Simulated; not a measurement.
V II, 22 electrons, occupied as [Ar] 3d3 4p1 (not the ground configuration). Method: non-relativistic Kohn-Sham, PBE, spin-polarised, spherical densities, point nucleus; open shells are filled with parallel spins first; computed with a radial shooting solver on a logarithmic mesh with Libxc functionals.

Unscreened Slater integrals over Kohn-Sham orbitals (eV). They are taken over the spin-up orbitals.

integral     value
F0(4p,4p)   6.7188
F2(4p,4p)   3.5591
F0(4p,3d)   8.5504
F2(4p,3d)   2.0840
G1(4p,3d)   1.0136
G3(4p,3d)  0.81166
F0(4p,3p)   8.7608
F2(4p,3p)   1.5731
G0(4p,3p)  0.39337
G2(4p,3p)  0.45153
F0(4p,3s)   8.7988
G1(4p,3s)  0.46442
F0(3d,3d)   18.881
F2(3d,3d)   8.5950
F4(3d,3d)   5.3208
F0(3d,3p)   21.134
F2(3d,3p)   9.8505
G1(3d,3p)   12.266
G3(3d,3p)   7.3658
F0(3d,3s)   21.672
G2(3d,3s)   9.2353
F0(3p,3p)   24.161
F2(3p,3p)   12.108
F0(3p,3s)   24.865
G1(3p,3s)   16.511
F0(3s,3s)   25.640

Derived for the open shells (J is the average intra-shell exchange parameter used in DFT+U). 3d: Racah B = F2/49 - 5 F4/441 = 0.1151 eV, C = 35 F4/441 = 0.4223 eV, C/B = 3.67, F4/F2 = 0.619, J = (F2 + F4)/14 = 0.9940 eV. 4p: J = F2/5 = 0.7118 eV.

Time and hardware: the run behind this took 0.13 s of wall time on one thread (processor not recorded).
